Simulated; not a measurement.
Mulliken charges of CH3AlO2, SMILES `O=[CH][AlH][OH]` from PBE/def2-TZVPP (PBE0-D4/def2-TZVP geometry).

```csv
atom,x (Å),y (Å),z (Å),charge (e)
O1,-0.994,-2.062,0.725,-0.210
C2,-0.719,-1.270,-0.151,-0.022
Al3,0.303,0.384,0.374,0.471
O4,0.654,1.461,-0.884,-0.363
H5,-1.047,-1.502,-1.195,0.067
H6,0.735,0.636,1.872,-0.117
H7,1.130,2.285,-0.788,0.175
```

Q: By hand: the dipole of these point charges (1 e Å = 4.8032 D).

A: Σ q r = (0.171, 0.336, -0.089) e Å, of length 0.387 e Å = 1.86 D.

Q: How does the dipole of the full density compare? (Best estimate.)

A: The calculation gave: (0.219, 0.450, -0.165) e Å, 2.53 D; the point charges give 0.74 times that, at 5° from its direction.

Point charges leave out the atoms' own dipoles, such as those of lone pairs, and Mulliken's split depends on the basis, so the two needn't agree.

Wall-clock times of runs on this molecule (7 atoms): PBE0-D4/def2-TZVPP single point, 2.3 s; PBE0-D4/def2-TZVP vibrational analysis, 73 s. They ran on 2 threads of Arm Neoverse V1. The hosts were shared with other jobs. The program was a development build.
